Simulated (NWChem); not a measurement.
System: BH4OCl; SMILES of its parts BCl.O

```xyz
7

B      0.8414    -0.4368     0.0000
H      1.4262    -0.6476    -1.0481
H      1.4262    -0.6476     1.0481
Cl    -0.1440     1.1306     0.0000
O     -0.3477    -1.6166     0.0000
H     -0.9149    -1.4045    -0.7741
H     -0.9149    -1.4045     0.7741
```
Atoms are numbered in this order, from 1.

Program: NWChem. Geometry: optimised at PBE-D3(BJ)/def2-SVP. Ions are spin-unrestricted doublets at the neutral geometry; other ion states weren't tried.

### Question
Order these runs by computing time, cheapest first, and give rough ratios: PBE0/3-21G; PBE0/pcseg-2; PBE0/pcseg-1.

### Answer
PBE0/3-21G (1), PBE0/pcseg-1 (4), PBE0/pcseg-2 (20). Ratios are rough, from one shared machine; the cheapest took around 6 core-seconds (rough). What differs between the cheapest and the dearest: vertical ionisation energy, ΔSCF (eV) 10.35 → 10.23; −ε(HOMO) (eV) 7.68 → 7.77; ΔSCF minus −ε(HOMO) (eV) 2.67 → 2.46.
